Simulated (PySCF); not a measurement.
## What settings do to a single point of [Bi(OCH3)]2+

The sound run of [Bi(OCH3)]2+ (singlet) uses PySCF 2.14.0, RKS r2SCAN, Bi def2-SVP with ECP60, O def2-SVP, C def2-SVP, H def2-SVP; non-relativistic Hamiltonian with scalar-relativistic core potentials where named; density fitting; no spin-orbit coupling, grid (50, 194), threshold 1e-8 Eh and 55 cycles, at the relaxed geometry:

```xyz
6

Bi    0.0000    0.0000   -0.3528
O     0.0000    0.0000    1.5925
C     0.0000    0.0000    3.0229
H    -1.0548    0.0000    3.3574
H     0.5275   -0.9135    3.3574
H     0.5275    0.9135    3.3573
```

There Bi1 has a Mulliken charge of 1.81 e and the dipole about the centre of mass is 3.82 D. Each run below changes one thing and starts from free metal ions and neutral atoms unless it says otherwise; with 55 cycles, smearing, a level shift and second-order steps follow where DIIS fails, and their cycles count. Energy shifts count from the sound run.

```tsv
change	outcome	cycles	energy shift (eV)	largest force component (eV/Å)	charge on Bi1 (e)	dipole about the centre of mass (D)
all coordinates × 0.94	converged	12	0.66	5.09	1.84	3.49
start from the bare core Hamiltonian, limit 71 cycles	converged	14	0.0000	0.00	1.81	3.82
cycle limit 3	not converged	3	–	–	–	–
```

How does the run with this change end: grid (30, 86)?

outcome converged, cycles 13, energy shift (eV) 0.15, largest force component (eV/Å) 0.06, charge on Bi1 (e) 1.81, dipole about the centre of mass (D) 3.82.

Forces carry noise of the integration grid, about 0.01 to 0.03 eV/Å.

No frequency check is given that shows the relaxed geometry to be a minimum.

Timing: 6 timed runs behind this (inputs of 6 atoms; 1 unconverged or failed) lasted 0.4 to 7.6 s of wall time each (median 1.8 s), on 2 threads of AMD EPYC 9B45 (Zen 5). The hosts were shared with other jobs.
